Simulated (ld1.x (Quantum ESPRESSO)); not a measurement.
Scattering properties, RRKJ potential for Mn

```json
{
  "Element": "manganese",
  "Generator": "ld1.x (Quantum ESPRESSO) 7.5",
  "Type": "norm-conserving RRKJ (Kleinman–Bylander form)",
  "Functional": "PW91",
  "Relativity": "scalar-relativistic",
  "Frozen core": "[Ne] 3s2",
  "Valence charge": "13",
  "Reference configuration": "3p6 3d5.5 4s1.5 4p0",
  "Partial waves": "3p (bound): rc 1.35 bohr; 3d (bound): rc 1.10 bohr; 4s (bound): rc 2.20 bohr",
  "Local potential": "the s channel",
  "Core correction": "Bessel-smoothed model core inside 0.60 bohr"
}
```

The phase is arctan(r·u′/u) with u = r·R(r), unwrapped; energies in Ry, scanned from -6 to 5 Ry. A pole is an energy at which the radial function vanishes at the test radius. The pseudo phase is shifted by a multiple of π to meet the all-electron one at the reference energy, and phase errors are pseudo minus all-electron; the curves can meet again beyond the range given. Levels narrower than the energy grid can be missing from the lists of poles.

Task: For each channel, where are the poles, and over which energies does the pseudopotential scatter like the atom?

Result:

| channel | radius (bohr) | reference energy (Ry) | poles, all-electron | poles, pseudo | unbroken range about the reference energy with phases within 0.05 rad | phase error 1 Ry above the reference energy (rad) |
| --- | --- | --- | --- | --- | --- | --- |
| s | 2.40 | -0.34 | 2.56 | 2.25 | below 3.0 | -0.013 |
| p | 2.40 | -3.85 | -3.81, 3.64 | -3.81 | below -1.1 | +0.009 |
| d | 2.40 | -0.36 | -0.12 | -0.10 | below 0.6 | +0.053 |

Phases in the d channel:

| E (Ry) | all-electron | pseudo |
| --- | --- | --- |
| -6.00 | 1.403 | 1.404 |
| -5.74 | 1.400 | 1.401 |
| -5.48 | 1.396 | 1.397 |
| -5.22 | 1.391 | 1.393 |
| -4.96 | 1.387 | 1.388 |
| -4.70 | 1.382 | 1.384 |
| -4.44 | 1.377 | 1.379 |
| -4.18 | 1.371 | 1.373 |
| -3.92 | 1.365 | 1.367 |
| -3.66 | 1.358 | 1.360 |
| -3.40 | 1.350 | 1.353 |
| -3.14 | 1.341 | 1.344 |
| -2.88 | 1.331 | 1.335 |
| -2.62 | 1.319 | 1.324 |
| -2.36 | 1.305 | 1.311 |
| -2.10 | 1.288 | 1.295 |
| -1.84 | 1.267 | 1.276 |
| -1.58 | 1.239 | 1.249 |
| -1.32 | 1.199 | 1.211 |
| -1.06 | 1.132 | 1.148 |
| -0.80 | 0.984 | 1.007 |
| -0.54 | 0.336 | 0.368 |
| -0.28 | -1.317 | -1.313 |
| -0.02 | -1.648 | -1.630 |
| 0.24 | -1.768 | -1.738 |
| 0.50 | -1.847 | -1.803 |
| 0.76 | -1.920 | -1.856 |
| 1.02 | -2.002 | -1.908 |
| 1.28 | -2.108 | -1.964 |
| 1.54 | -2.261 | -2.031 |
| 1.80 | -2.506 | -2.117 |
| 2.06 | -2.904 | -2.234 |
| 2.32 | -3.424 | -2.401 |
| 2.58 | -3.863 | -2.647 |
| 2.84 | -4.138 | -2.992 |
| 3.10 | -4.306 | -3.393 |
| 3.36 | -4.414 | -3.746 |
| 3.62 | -4.489 | -3.999 |
| 3.88 | -4.545 | -4.170 |
| 4.14 | -4.587 | -4.288 |
| 4.40 | -4.622 | -4.372 |
| 4.66 | -4.651 | -4.434 |
| 4.92 | -4.676 | -4.482 |

The run behind this took 2.8 s of wall time on one thread (processor not recorded).
